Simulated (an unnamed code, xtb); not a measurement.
## C6H5N3: 6 structures ranked

6 gas-phase structures of C6H5N3, from a drawn sample of its isomers (lower ones may exist). Each was relaxed with GFN2-xTB; where two conformers were screened, the lower at r2SCAN-D4/def2-SVP//GFN2-xTB is listed:

A. `C=Cn1ccc(C#N)n1`, a singlet
B. `N#C/C=C\n1ccnc1`, a singlet
C. `N#Cc1ncccc1N`, a singlet
D. `c1ccc2n[nH]nc2c1`, a singlet
E. `Cc1nccnc1C#N`, a singlet
F. `c1ccn2nncc2c1`, a singlet

Problem. Which do you expect lowest at r2SCAN-D4/def2-SVP//GFN2-xTB, and how would the others follow?

Solution. Calculated order at r2SCAN-D4/def2-SVP//GFN2-xTB: C (0.0), D (4.3), E (10.2), F (15.2), B (21.8), A (32.0) kcal/mol.

Energies above the lowest of each column, in kcal/mol; the last columns are at r2SCAN-D4/def2-SVP geometries and were run for some of them only (a dash: not run or not comparable):

```csv
structure,GFN2-xTB,HF/STO-3G,r2SCAN-D4/def2-SVP//GFN2-xTB,r2SCAN-D4/def2-SVP,CCSD(T)/def2-SVP + ΔMP2/def2-TZVPP
C,14.5,5.4,0.0,0.0,0.0
D,1.5,10.5,4.3,4.4,11.8
E,17.1,0.0,10.2,10.1,6.7
F,0.0,12.1,15.2,14.7,–
B,17.6,23.9,21.8,–,–
A,29.2,28.9,32.0,–,–
```

CCSD(T)/def2-SVP + ΔMP2/def2-TZVPP puts C lowest of those it was run on; GFN2-xTB picks F, HF/STO-3G picks E. CCSD(T)/def2-SVP + ΔMP2/def2-TZVPP orders those it was run on as C (0.0), E (6.7), D (11.8) kcal/mol. Flexible structures stand in one conformer each, not always the lowest. Frequencies (GFN2-xTB) were run for C, D, E alone. The ΔMP2 step shifts differences by up to 3.3 kcal/mol, which makes them less sure. ΔMP2 is the change of the MP2 energy from the smaller to the larger basis.

Over these structures GFN2-xTB departs from r2SCAN-D4/def2-SVP//GFN2-xTB by 7.5 kcal/mol on average once a common shift is removed. The r2SCAN-D4/def2-SVP//GFN2-xTB energy: about 2.1 s on a shared host (unnamed code, xtb 6.7.1).

Hardware used for the timed runs behind this: 4 threads of Intel Xeon Platinum 8259CL (Skylake/Cascade Lake). The machines were shared with other jobs. The unnamed code was a development build.
